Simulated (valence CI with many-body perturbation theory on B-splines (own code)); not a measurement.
Mc108+: calculated level list

Level of theory: relativistic CI+MBPT: five valence electrons over a frozen Dirac-Fock core [He], radial functions for each j: 11 s, 11 p, 10 d, 8 f, 5 g, 2 h, with the one-electron correlation potential Σ1, the two-electron term Σ2, the three-electron term Σ3, Breit, model QED; selected CI, second order for the rest, scaled by the run's own slope (own B-spline code, finite nucleus).

No measured spectrum was set against this ion. As an estimate, large intervals hold to a few tenths of a per cent, small ones and those within an open d or f shell to about a per cent. Among the levels kept, up to 5200 cm⁻¹ of a level comes from second order outside the variational space, and about a tenth of that is noise between levels of different J, which matters for small intervals. The start configuration was taken from a lighter ion of the sequence.

Levels 91 to 107 of 107, with energies above the lowest level, (2s^2 2p1/2^2 2p3/2) J=3/2. "Leading %" is the weight of the configuration and term that name the level; weights of strongly mixed levels are sums over their largest components and can fall short. In the jj column 3d3/2^4 stands for four electrons in 3d with j = 3/2.

| No. | Configuration | Term | J | E (× 10³ cm⁻¹) | Leading % | Leading jj | g |
| --- | --- | --- | --- | --- | --- | --- | --- |
| 91 | 2s 2p3 3d | 4D° | 7/2 | 308470 | 42 | 2s 2p1/2^2 2p3/2 3d5/2 (100 %) | 1.253 |
| 92 | 2s 2p3 3d | 2D° | 3/2 | 308620 | 31 | 2s 2p1/2^2 2p3/2 3d5/2 (100 %) | 1.159 |
| 93 | 2s2 2p2 6p | 2P° | 3/2 | 308780 | 37 | 2s^2 2p1/2^2 6p3/2 (100 %) | 1.324 |
| 94 | 2s 2p3 3d | 2P° | 1/2 | 308880 | 51 | 2s 2p1/2^2 2p3/2 3d5/2 (100 %) | 0.837 |
| 95 | 2s2 2p2 6d | 2D | 3/2 | 308890 | 44 | 2s^2 2p1/2^2 6d3/2 (100 %) | 0.790 |
| 96 | 2s 2p3 3d | 2F° | 7/2 | 309660 | 34 | 2s 2p1/2^2 2p3/2 3d5/2 (93 %) | 1.143 |
| 97 | 2s2 2p2 6d | 2D | 5/2 | 309660 | 38 | 2s^2 2p1/2^2 6d5/2 (100 %) | 1.191 |
| 98 | 2s2 2p2 6f | 2F° | 5/2 | 309700 | 40 | 2s^2 2p1/2^2 6f5/2 (95 %) | 0.863 |
| 99 | 2s 2p3 3d | 2D° | 5/2 | 309900 | 39 | 2s 2p1/2^2 2p3/2 3d5/2 (95 %) | 1.115 |
| 100 | 2s 2p3 3d | 2P° | 3/2 | 309960 | 34 | 2s 2p1/2^2 2p3/2 3d5/2 (100 %) | 1.232 |
| 101 | 2s2 2p2 6g | 2G | 7/2 | 310060 | 42 | 2s^2 2p1/2^2 6g7/2 (100 %) | 0.879 |
| 102 | 2s2 2p2 6f | 2F° | 7/2 | 310080 | 36 | 2s^2 2p1/2^2 6f7/2 (93 %) | 1.135 |
| 103 | 2s2 2p2 6g | 2G | 9/2 | 310250 | 39 | 2s^2 2p1/2^2 6g9/2 (100 %) | 1.102 |
| 104 | 2s2 2p2 6h | 2H° | 9/2 | 310250 | 42 | 2s^2 2p1/2^2 6h9/2 (100 %) | 0.900 |
| 105 | 2s2 2p2 6h | 2H° | 11/2 | 310380 | 39 | 2s^2 2p1/2^2 6h11/2 (100 %) | 1.082 |
| 106 | 2s2 2p2 7s | 4P | 1/2 | 316680 | 45 | 2s^2 2p1/2^2 7s (100 %) | 1.993 |
| 107 | 2s2 2p2 7p | 2P° | 1/2 | 316770 | 48 | 2s^2 2p1/2^2 7p1/2 (100 %) | 0.656 |

Run time: the run behind this took 1.7 min (wall time) on one thread of Intel Xeon Platinum 8488C (Sapphire Rapids). The host was shared with other jobs, which can slow a run.
